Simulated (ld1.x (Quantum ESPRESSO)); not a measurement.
Building the RRKJ potential for Ca (PBE, fully relativistic).

```
Element                 : calcium
Generator               : ld1.x (Quantum ESPRESSO) 7.5
Type                    : norm-conserving RRKJ (Kleinman–Bylander form)
Functional              : PBE
Relativity              : fully relativistic
Frozen core             : [Ne]
Valence charge          : 10
Reference configuration : 3s2 3p6 3d0 4s2 4p0
Partial waves           : 3s (bound): rc 1.85 bohr; 3p (bound): rc 1.40 bohr; 3d (bound, empty): rc 3.20 bohr
Local potential         : all-electron potential smoothed inside 2.45 bohr (lloc = -2)
Core correction         : Bessel-smoothed model core inside 1.20 bohr
rho0                    : 0.01
```

Open shells are filled in proportion to 2j + 1 (rel_dist='average').

Occupied shells without a wave of their own: 4s. They enter only through the test configuration that unscreens the potential, and ld1.x also counts them in the model core charge.

All-electron outer shells of the reference configuration (PBE, scalar-relativistic, ld1.x):

| shell | level (eV) | outermost node (bohr) | outermost maximum (bohr) |
| --- | --- | --- | --- |
| 2s | -414.37 | 0.10 | 0.30 |
| 2p | -334.74 | – | 0.25 |
| 3s | -47.09 | 0.45 | 0.99 |
| 3p | -28.01 | 0.42 | 1.04 |
| 4s | -3.77 | 1.43 | 3.42 |
| 3d | -1.95 | – | 1.27 |
| 4p | -1.40 | 1.63 | 4.39 |

(1) Estimate the cutoffs (Ry, on a coarse ladder) from which the occupation-weighted sum of valence levels, in a spherical-Bessel basis at the reference potential, stays within 10 and 1 mRy of its value at 400 Ry.

(2) What does a ghost test show?

(3) Which valence shell sets the plane-wave cutoff?

(4) Tests: 3s2 3p6 3d0 4s1 4p0; 3s2 3p6 3d0 4s0 4p0; 3s2 3p6 3d0 4s1.5 4p0; 3s2 3p6 3d0 4s0 4p2; 3s2 3p6 3d0.5 4s1.5 4p0; 3s2 3p6 3d1 4s0 4p0; 3s1 3p6 3d0 4s2 4p0. Which has the largest error in its energy relative to the reference configuration, and how large is it?

## Answers

(1) 60 Ry and 80 Ry.

(2) No extra level below or beside the all-electron valence levels (s, p1/2, p3/2, d3/2, d5/2, f tested).

(3) 3p: its level needs 70 Ry to come within 1 mRy, against 50 Ry for 3s.

(4) 3s2 3p6 3d1 4s0 4p0, with +283 meV (all-electron minus pseudo) on +7.69 eV.

ld1.x takes every shell without a wave as core, so the model core holds the 4s electrons as well and exchange and correlation see them twice. This cancels in the reference configuration, but the file is broken for other ones, and its errors say nothing about a proper core correction.

Cost: the calculation behind this took 2.8 s of wall time on one thread (processor not recorded).
